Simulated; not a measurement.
In V, 45 electrons, occupied as [Ar] 3d10 4s2 4p4 4d9 5d2 (not the ground configuration). Method: Dirac Kohn-Sham, BLYP, spin-unpolarised, spherical densities, finite nucleus; open shells fill j = l - 1/2 first; Fermi nuclear charge, rms radius 4.6156 fm; computed with a radial shooting solver on a logarithmic mesh with Libxc functionals.

Normalised radial functions P(r) = r R(r) (large component), r in bohr:

```
   r/bohr * 5p1/2 (the largest magnitude, 0.791, reaches the edge; | marks zero)
 0.001021                             *
 0.001362                             *
 0.001816                             *
 0.002422                             *
  0.00323                             *
 0.004309                             *
 0.005747                             *
 0.007665                             |*
  0.01022                             |*
  0.01363                             |*
  0.01819                             | *
  0.02426                             |  *
  0.03235                             |   *
  0.04315                             |     *
  0.05755                             |     *
  0.07676                             |     *
   0.1024                             |  *
   0.1365                            *|
   0.1821                      *      |
   0.2429                    *        |
    0.324                       *     |
   0.4321                             |   *
   0.5763                             |            *
   0.7686                             |            *
    1.025                             |*
    1.367            *                |
    1.824  *                          |
    2.432     *                       |
    3.244                *            |
    4.327                         *   |
    5.771                            *|
    7.697                             *
```

5p1/2 (empty): eigenvalue -44.216 eV, 3 radial nodes at r = 0.128, 0.394, 1.04 bohr, <r> = 2.15 bohr, 90 % of the charge inside 3.07 bohr.

The calculation behind this took 0.14 s of wall time on one thread (processor not recorded).
